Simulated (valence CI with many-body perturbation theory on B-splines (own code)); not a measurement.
Values are calculated unless marked as measured or tabulated.
# Ladder of approximations for Db CI

Level of theory: configuration interaction combined with many-body perturbation theory (CI+MBPT): three valence electrons over a frozen Dirac-Fock core [He], a basis of 11 s, 11 p, 9 d, 7 f, 5 g, 2 h, 1 i functions for each j, with the one-electron correlation potential Σ1, the two-electron term Σ2, the three-electron term Σ3, Breit, model QED; selected CI, second order for the rest (own B-spline code, finite nucleus).

No measured spectrum was set against this ion. As an estimate, large intervals hold to a few tenths of a per cent, small ones and those within an open d or f shell to about a per cent.

Each rung adds one term. CI alone is the Dirac-Coulomb CI over the frozen core; QED comes last and gives the full result, which names the levels. Energies are above (2s^2 2p1/2) J=1/2 on the same rung, in × 10³ cm⁻¹.

Levels are named by their leading jj configuration (3d3/2^4 stands for four electrons in 3d with j = 3/2), which in mixed levels can hold well under half, so a name can repeat and another be missing. Letters in brackets count levels of one name in rising energy.

| Level | CI alone | + Σ1 | + Σ2 | + Σ3 | + Breit | Full |
| --- | --- | --- | --- | --- | --- | --- |
| (2s 2p1/2^2) J=1/2 | 3952.8 | 3946.4 | 3942.3 | 3941.8 | 4582.2 | 4059.7 |
| (2s^2 2p3/2) J=3/2 | 65473 | 65479 | 65478 | 65478 | 64729 | 64715 |
| (2s 2p1/2 2p3/2) J=3/2 [a] | 68235 | 68235 | 68233 | 68232 | 68024 | 67495 |
| (2s 2p1/2 2p3/2) J=5/2 | 68851 | 68851 | 68848 | 68848 | 68339 | 67810 |
| (2s 2p1/2 2p3/2) J=3/2 [b] | 69756 | 69756 | 69752 | 69751 | 69422 | 68892 |
| (2s 2p1/2 2p3/2) J=1/2 | 69662 | 69662 | 69658 | 69656 | 69456 | 68926 |
| (2p1/2^2 2p3/2) J=3/2 | 73694 | 73688 | 73680 | 73678 | 74035 | 72991 |
| (2s 2p3/2^2) J=5/2 | 134068 | 134074 | 134072 | 134071 | 132949 | 132412 |
| (2s 2p3/2^2) J=1/2 | 135279 | 135285 | 135283 | 135281 | 134440 | 133903 |
| (2s 2p3/2^2) J=3/2 | 135442 | 135448 | 135444 | 135442 | 134454 | 133916 |
| (2p1/2 2p3/2^2) J=3/2 | 138507 | 138507 | 138501 | 138500 | 138037 | 136975 |
| (2p1/2 2p3/2^2) J=5/2 | 138874 | 138874 | 138868 | 138867 | 138156 | 137094 |
| (2p1/2 2p3/2^2) J=1/2 | 139393 | 139393 | 139388 | 139387 | 139003 | 137940 |
| (2p3/2^3) J=3/2 | 204688 | 204694 | 204690 | 204688 | 203498 | 202426 |
| (2s^2 3s) J=1/2 | 207960 | 207968 | 207967 | 207965 | 207097 | 207147 |
| (2s^2 3p1/2) J=1/2 | 209207 | 209213 | 209212 | 209211 | 208494 | 208381 |
| (2s 2p1/2 3s) J=1/2 [a] | 210573 | 210575 | 210574 | 210572 | 210228 | 209767 |
| (2s 2p1/2 3s) J=3/2 | 211016 | 211018 | 211015 | 211014 | 210493 | 210030 |
| (2s 2p1/2 3s) J=1/2 [b] | 211464 | 211466 | 211464 | 211463 | 211031 | 210569 |

(1) How does the ionisation energy move along the ladder, and which term matters most?

Answers

(1) CI alone 44655, + Σ1 44656, + Σ2 44656, + Σ3 44656, + Breit 44530, + QED 44514 eV. The largest step is Breit, -126 eV. NIST lists 44500 ± 500 eV (theoretical).

The run behind this took 1.7 min of wall time on one thread of Arm Neoverse V1. The host was shared, so the time is rough.
